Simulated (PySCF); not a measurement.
Identify the unknown among the candidates.

All candidates are C3H10OSi2.

| technique | computed result |
| --- | --- |
| Dipole | 0.83 D [CAM-B3LYP/def2-SVPD] |
| UV, strongest line | among the 8 lowest singlet transitions: S6 at 8.22 eV (151 nm, f = 0.027) [TDDFT CAM-B3LYP/def2-SVPD] |
| 1H NMR | chemical shifts (computed TMS as zero) by class: 5.21 (2 H), 5.09 (3 H), 0.70 (2 H), 0.46 (2 H), -0.51 (1 H) ppm [GIAO PBE0/pcSseg-1] |
| Polarisability | 85.6 au [CAM-B3LYP/def2-SVPD] |
| NMR, other nuclei | isotropic shieldings of nuclei other than C and H, by class: 338 (1 O), 376 (1 Si), 392 (1 Si) ppm [GIAO PBE0/pcSseg-1] |
| 13C NMR | chemical shifts (computed TMS as zero) by class: 2.5 (2 C), -0.8 (1 C) ppm [GIAO PBE0/pcSseg-1] |
| Rotational structure | rotational constants A, B, C: 3.526, 1.471, 1.160 GHz [GFN2-xTB] |

Gas-phase values; electronic properties from PySCF, density fitting. Levels stand in brackets. One conformer (not necessarily the lowest) at the GFN2-xTB geometry, without solvent, vibrations or thermal averaging. GFN2-xTB frequencies show an imaginary mode (50i cm⁻¹), so this geometry is no minimum at that level. Each NMR value is the plain mean over a class of atoms that symmetry, rotation or inversion makes alike.

**Question.** Which candidate is it?
A. `[SiH3]O[SiH2]C1CC1`
B. `CO[SiH]1C[SiH2]C1`
C. `O=CCC[SiH2][SiH3]`
D. `C[SiH2]CC(=O)[SiH3]`

**Answer.** A. It is `[SiH3]O[SiH2]C1CC1`. Numbering: `[SiH3:1][O:2][SiH2:3][CH:4]1[CH2:5][CH2:6]1`. Its formula, C3H10OSi2, gives 1 degree of unsaturation: 1 ring and 0 π bonds in the structure found. 3 carbons fall into 2 classes; from least to most shielded: three-membered-ring carbon [C5/C6] (2.5 ppm, 2 C), ring sp3 carbon bound to silicon [C4] (-0.8 ppm). Hydrogen classes from least to most shielded: 2 H on an oxygen-bound silicon, Si3 (5.21 ppm), 3 H on an oxygen-bound silicon, Si1 (5.09 ppm), 2 H on 2 three-membered-ring carbons, C5/C6 (0.70 ppm), 2 H on 2 three-membered-ring carbons, C5/C6 (0.46 ppm), 1 H on an sp3 carbon bound to silicon, C4 (-0.51 ppm). The other shieldings belong to: 338 ppm, siloxane oxygen [O2]; 376 ppm, oxygen-bound silicon [Si3]; 392 ppm, oxygen-bound silicon [Si1]. The optimised geometry has point group Cs and is an asymmetric top.

The others, at the same levels:
- `CO[SiH]1C[SiH2]C1` fails: its computed 13C shifts are 52.8 (1 C), 3.5 (2 C) ppm, 1H shifts are 5.63 (1 H), 4.73 (1 H), 4.68 (1 H), 3.86 (3 H), 0.70 (2 H), 0.52 (2 H) ppm and strongest line among the 8 lowest singlet transitions is S6 at 7.60 eV (163 nm, f = 0.142) (against S6 at 8.22 eV).
- `O=CCC[SiH2][SiH3]` fails: it has 3 carbon classes against 2; its computed 13C shifts are 212.5 (1 C), 47.0 (1 C), 4.4 (1 C) ppm, 1H shifts are 10.03 (1 H), 3.83 (2 H), 3.60 (3 H), 2.79 (2 H), 0.73 (2 H) ppm and smallest rotational constant is 1.217 GHz (against 1.160 GHz).
- `C[SiH2]CC(=O)[SiH3]` fails: it has 3 carbon classes against 2; its computed 13C shifts are 242.2 (1 C), 46.8 (1 C), -9.4 (1 C) ppm, 1H shifts are 4.30 (2 H), 3.97 (3 H), 2.75 (2 H), 0.16 (3 H) ppm and strongest line among the 8 lowest singlet transitions is S4 at 7.03 eV (176 nm, f = 0.213) (against S6 at 8.22 eV).

Each candidate is one conformer, not necessarily the lowest. The conformers computed, where there is a choice (atom-mapped SMILES and torsion angles):
- `[SiH3:1][O:2][SiH2:3][CH:4]1[CH2:5][CH2:6]1`: O2–Si3–C4–C5 35°
- `[CH3:1][O:2][SiH:3]1[CH2:4][SiH2:5][CH2:6]1`: C1–O2–Si3–C4 -76°
- `[O:1]=[CH:2][CH2:3][CH2:4][SiH2:5][SiH3:6]`: O1–C2–C3–C4 16°, C2–C3–C4–Si5 -48°, C3–C4–Si5–Si6 101°
- `[CH3:1][SiH2:2][CH2:3][C:4](=[O:5])[SiH3:6]`: C1–Si2–C3–C4 65°, Si2–C3–C4–O5 -88°

Wall-clock times with 16 atoms in the input: PBE0/pcSseg-1 NMR shielding (4 runs), 24 to 50 s each; TDDFT CAM-B3LYP/def2-SVPD (3 runs), 54 to 74 s each; TDDFT B3LYP/def2-SVPD, 76 s. They ran on one thread of various Arm Neoverse and Intel Xeon processors (where recorded). This isn't a like-for-like benchmark. Some hosts were shared with other jobs.
